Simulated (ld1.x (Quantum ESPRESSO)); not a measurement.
**Pseudopotential generation for Dy: TM, PBE, scalar-relativistic.**

* Element: Dy (Z = 66)
* Generator: ld1.x (Quantum ESPRESSO) 7.5
* Type: norm-conserving Troullier–Martins (Kleinman–Bylander form)
* Functional: PBE
* Relativity: scalar-relativistic
* Frozen core: [Kr] 4d10
* Valence charge: 20
* Reference configuration: 4f10 5s2 5p6 5d0 6s1.5 6p0.5
* Partial waves: 5p (bound): rc 1.75 bohr; 5d (bound, empty): rc 3.60 bohr; 4f (bound): rc 0.85 bohr; 5s (bound): rc 1.65 bohr
* Local potential: the s channel
* Core correction: none

Occupied shells without a wave of their own: 6p, 6s. They enter only through the test configuration that unscreens the potential.

All-electron outer shells of the reference configuration (PBE, scalar-relativistic, ld1.x):

```
shell  level (eV)  outermost node (bohr)  outermost maximum (bohr)
   4p     -292.33                   0.28                      0.51
   4d     -153.74                   0.26                      0.53
   5s      -49.68                   0.63                      1.16
   5p      -26.10                   0.67                      1.33
   6s       -4.17                   1.57                      3.44
   4f       -3.84                      –                      0.54
   5d       -1.70                   0.76                      2.09
   6p       -1.49                   1.92                      4.76
```

Problem. Does the generator finish with these settings?

Solution. No. ld1.x (Quantum ESPRESSO) 7.5 stopped with "run_pseudo: Errors in PS-KS equation": the pseudo-atom solver did not find the valence states with the expected number of nodes, which is the usual sign of a ghost state.

Timing: the calculation behind this lasted 0.59 s of wall time on one thread (processor not recorded).
